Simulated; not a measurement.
Results at the PBE0-D4/def2-TZVP geometry: LUMO energy (PBE/def2-TZVPP) -1.13 eV; size of the dipole moment (PBE/def2-TZVPP) 0.98 D; LUMO energy (ωB97M-V/def2-TZVPP) 1.74 eV.

Each molecule was computed in one conformer, which needn't be the lowest.

**Question.** Which molecule gave them?
A. `[CH3][Ge]([OH])([OH])[SiH3]`
B. `[CH3][GeH]([CH3])[Cl]`
C. `[CH3][GeH2][C]#N`
D. `[OH][GeH]([OH])[Cl]`

**Answer.** D. The others give `[CH3][GeH2][C]#N`: -1.15, 4.23, 1.59; `[CH3][GeH]([CH3])[Cl]`: -0.38, 2.60, 2.40; `[CH3][Ge]([OH])([OH])[SiH3]`: -0.75, 0.57, 1.78.

Wall-clock times of runs on species here: PBE0-D4/def2-TZVP vibrational analysis (3 runs), 95 s to 4.5 min each. They ran on 2 to 4 threads of AMD EPYC 7R13 or Arm Neoverse V2 (where recorded). Some shared hosts; development build.
